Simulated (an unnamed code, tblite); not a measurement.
Forces on Mo2(OMe)6 (C6H18Mo2O6) at its r2SCAN-D4/def2-SVP geometry. Charge 0, multiplicity 1.

In the def2 sets Mo takes a core potential; there is no spin–orbit coupling. The xTB rows come from tblite. The restricted singlet is unstable towards broken spin symmetry in Hartree–Fock (as tested in another run); at r2SCAN-D4/def2-SVP this wasn't settled.

GFN1-xTB (tblite), largest force 19.68 eV/Å:

```xyz
32
positions Å, forces eV/Å
Mo    1.123   -0.640    0.567   15.916   -8.248    8.128
O     0.381   -1.808    1.851    0.143    0.481   -0.618
C    -0.898   -2.277    2.188    0.136   -0.238    0.185
O     2.045    0.851    1.286   -0.611   -0.320   -0.390
C     1.851    2.237    1.349    0.333    0.113    0.205
O     1.970   -1.459   -0.908   -0.501    0.339    0.512
C     1.667   -1.710   -2.254    0.254   -0.219   -0.029
Mo   -0.672    0.265   -0.354  -15.816    8.024   -8.098
O     0.021    1.446   -1.661   -0.023   -0.536    0.594
C     1.284    1.866   -2.107   -0.171    0.239   -0.231
O    -1.467   -1.347   -1.017   -0.327    0.798   -0.085
C    -2.695   -1.277   -1.710    0.083   -0.146    0.032
O    -1.565    1.094    1.094    0.553   -0.402   -0.406
C    -1.350    1.283    2.468   -0.314    0.207    0.000
H    -1.148   -3.176    1.597    0.062    0.101    0.089
H    -0.917   -2.546    3.259   -0.038    0.048   -0.180
H    -1.680   -1.517    2.001    0.093   -0.088    0.068
H     0.914    2.555    0.850    0.128   -0.043    0.069
H     2.695    2.760    0.865   -0.134   -0.079    0.057
H     1.809    2.565    2.403   -0.011   -0.052   -0.157
H     2.603   -1.746   -2.840   -0.184    0.014    0.068
H     1.011   -0.929   -2.683    0.119   -0.084    0.034
H     1.152   -2.682   -2.359    0.097    0.119    0.032
H     2.103    1.273   -1.656   -0.096    0.090   -0.066
H     1.442    2.930   -1.853   -0.013   -0.160   -0.025
H     1.344    1.767   -3.206    0.003   -0.005    0.172
H    -3.458   -1.879   -1.186    0.153    0.068   -0.068
H    -3.087   -0.242   -1.802    0.128   -0.012    0.071
H    -2.576   -1.683   -2.730    0.015    0.036    0.175
H    -0.491    0.692    2.840   -0.109    0.085   -0.033
H    -2.251    0.982    3.031    0.144    0.024   -0.077
H    -1.159    2.350    2.679   -0.011   -0.153   -0.029
```

GFN2-xTB (tblite), largest force 12.24 eV/Å:

```
Mo 9.938 -5.021 5.088
O -0.345 0.295 -0.500
C 0.187 -0.109 0.080
O -0.586 0.084 -0.325
C 0.228 0.023 0.134
O -0.628 0.233 0.002
C 0.177 -0.118 0.091
Mo -9.822 4.833 -5.047
O 0.403 -0.286 0.307
C -0.188 0.153 -0.093
O -0.301 0.476 -0.111
C 0.165 -0.035 0.092
O 0.497 -0.259 0.145
C -0.195 0.151 -0.097
H 0.148 0.140 0.067
H 0.046 0.040 -0.134
H 0.164 -0.005 -0.059
H 0.022 -0.202 -0.013
H -0.076 -0.153 0.062
H 0.031 -0.129 -0.124
H -0.101 0.007 0.118
H 0.035 -0.033 0.173
H 0.116 0.141 0.122
H -0.176 -0.031 0.081
H -0.103 -0.160 -0.021
H -0.083 -0.006 0.149
H 0.191 0.041 -0.027
H 0.169 0.027 0.100
H 0.072 0.014 0.182
H -0.009 0.004 -0.195
H 0.080 0.029 -0.139
H -0.053 -0.144 -0.108
```

r2SCAN-D4/def2-SVP (unnamed code), largest force 0.02 eV/Å:

```
Mo 0.004 0.010 -0.012
O 0.005 -0.004 0.005
C -0.012 -0.005 0.003
O -0.007 0.000 -0.002
C 0.004 0.002 0.002
O 0.010 -0.004 0.005
C -0.004 -0.005 -0.023
Mo -0.023 0.003 0.005
O 0.000 -0.005 0.003
C 0.010 0.003 -0.002
O 0.012 -0.001 0.006
C -0.017 0.004 -0.006
O 0.003 -0.001 -0.002
C -0.001 0.000 -0.002
H 0.001 0.006 0.002
H 0.001 0.002 -0.007
H 0.004 -0.003 0.000
H 0.000 -0.001 0.000
H 0.000 -0.001 0.000
H 0.000 0.000 0.000
H -0.012 0.001 0.010
H 0.008 -0.008 0.007
H 0.004 0.013 0.004
H -0.003 0.000 -0.002
H -0.001 -0.003 -0.001
H -0.001 0.000 0.004
H 0.004 0.001 0.001
H 0.004 -0.002 0.002
H 0.005 -0.001 0.001
H 0.003 -0.003 -0.001
H -0.004 -0.001 0.001
H 0.001 0.003 0.000
```

Wall time with 32 atoms in the input: r2SCAN-D4/def2-SVP single point in the unnamed code, 8.5 s on 4 threads, on AMD EPYC 9R45. The hosts were shared, so the times are rough. The unnamed code was a development build.
